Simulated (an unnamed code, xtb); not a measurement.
**Ligand exchange: Si(CH3)Cl3 + SiH3I → Si(CH3)(SiH3)Cl2 + ICl**

Species: Si(CH3)Cl3 (methyltrichlorosilane), singlet; SiH3I `[SiH3]I`, singlet; Si(CH3)(SiH3)Cl2, singlet; ICl (iodine monochloride), singlet. The partners trade Cl for SiH3: Si–Cl and I–SiH3 bonds give way to Si–SiH3 and I–Cl.

Shapes, held fixed at every level: PBE0-D4/def2-TZVP. Programs: unnamed code, xtb 6.7.1. The zero-point and thermal change to 298 K, harmonic and unscaled (PBE0-D4/def2-TZVP), is -1.2 kJ/mol.

```csv
level,kind,ΔH(298 K) (kJ/mol),less CCSD(T)/def2-TZVPP,core time (sum over the molecules)
GFN0-xTB,semi-empirical,+257.8,-0.7,–
PBE-D4/def2-TZVPP,GGA,+231.6,-26.9,26 s
r2SCAN0-D4/def2-TZVPP,global hybrid,+265.4,+6.9,57 s
wB97M-V/def2-TZVPP,range-separated hybrid,+259.7,+1.2,2 min
B2PLYP/def2-TZVPP,double hybrid,+255.7,-2.8,55 s
MP2/def2-SVP,perturbation theory,+284.4,+25.9,–
CCSD(T)/def2-SVP,coupled cluster or CI,+263.5,+5.0,34 s
CCSD/def2-SVP,coupled cluster or CI,+266.2,+7.7,–
CCSD(T)/def2-TZVPP,coupled cluster or CI,+258.5,0.0,20 min
```

The highest level, CCSD(T)/def2-TZVPP, gives ΔH(298 K) = +258.5 kJ/mol; the levels span +231.6 to +284.4. The column of differences is taken from that level and isn't an error. No measured value is set beside it here. For atoms past krypton def2 sets carry core potentials with scalar relativity. Outer-core shells of I are correlated in most correlated rows, in sets that cover them unevenly. Core time is wall time times threads, on shared x86 and Arm servers, and rough.

Timing: wall time, on 1 to 4 threads of various AMD EPYC, Arm Neoverse and Intel Xeon processors (where recorded). PBE0-D4/def2-TZVP vibrational analysis in the unnamed code (4 runs, 2 to 11 atoms), 7 s to 3.2 min each on 2 to 4 threads. Each time covers all that its run computed. Some hosts were shared, and the unnamed code was a development build.
